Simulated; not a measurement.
Consider the formal exchange of groups at a B–C bond: `BC(=O)CCl` + `FCC[SiH3]` → `BC(F)C[SiH3]` + `O=CCCl`.

Gas-phase electronic energies from the program, PBE0-D4/def2-TZVP geometries. CCSD(T)/CBS adds triple-zeta CCSD(T) − MP2 to the extrapolated MP2 energy (def2 sets, frozen cores). DFT in def2-TZVPP. B3LYP here is the variant with VWN-RPA as its local correlation; programs differ in this. HSE06 is defined as in plane-wave codes. One conformer a species, not always the lowest. Close contacts that the SMILES don't draw, and that count in the energies: Cl···B 2.37 Å in `BC(=O)CCl`.

```tsv
level	ΔE (kJ/mol)	difference from CCSD(T)/CBS
PBE-D4	19.3	11.1
BLYP-D4	14.6	6.4
B3LYP-D4	11.2	3.0
r2SCANh-D4	13.5	5.3
BHLYP-D4	7.0	-1.2
CAM-B3LYP-D4	8.3	0.1
ωB97M-V	9.4	1.2
PBE-QIDH	11.2	3.0
revPBE	17.6	9.4
BLYP	13.1	4.9
B3LYP	10.1	1.9
HSE06	14.5	6.3
BHLYP	6.1	-2.1
MP2/def2-SVP	5.5	-2.7
HF/def2-TZVPP	-0.7	-8.9
SCS-MP2/def2-TZVPP	6.7	-1.5
CCSD(T)/CBS	8.2	0
```

(1) What do rigid-rotor, harmonic-oscillator terms from PBE0-D4/def2-TZVP frequencies (298.15 K, 1 bar) make of the CCSD(T)/CBS value? (An estimate is asked.)

Largest T1 diagnostic among the species: 0.015.

## Answers

(1) The program gave: ΔZPE = -2.2 kJ/mol, ΔH = +6.9 kJ/mol, ΔS = 11 J/(mol·K), ΔG = +3.5 kJ/mol. Modes under 50 cm⁻¹ make the entropy rough.

From BLYP to BHLYP (50 % exact exchange), in def2-TZVPP and without D4, ΔE moves by −7.1 kJ/mol. In def2-TZVPP, CCSD(T) changes the Hartree–Fock value by +9.4 kJ/mol (the triples alone add +2.6 kJ/mol) and MP2 changes it by +8.6 kJ/mol. Leaving LDA and LC-ωPBE aside and taking each functional with its dispersion term where it has one, the values, not all of them listed here, spread over 12.3 kJ/mol, from BHLYP-D4 to revPBE-D4. LDA lies +4.0 kJ/mol from PBE without D4.

CCSD(T)/CBS has its own doubt, a few kJ/mol and more with outer-core shells, so smaller differences from it don't rank the levels.

Wall times of runs on species here (7 to 13 atoms): revPBE-D4/def2-TZVPP single point (4 runs), 1.4 to 3.9 s each; PBE-D4/def2-TZVPP single point (4 runs), 1.8 to 4.8 s each; CAM-B3LYP-D4/def2-TZVPP single point (4 runs), 2.1 to 6.5 s each; B3LYP-D4/def2-TZVPP single point (4 runs), 2.4 to 10 s each; wB97M-V/def2-TZVPP single point (4 runs), 7 to 21 s each; CCSD(T)/def2-TZVPP single point (4 runs), 32 s to 9.1 min each. They ran on 2 to 4 threads of Arm Neoverse V1 or Arm Neoverse V2 (where recorded). Some hosts were shared with other jobs. The program was a development build.
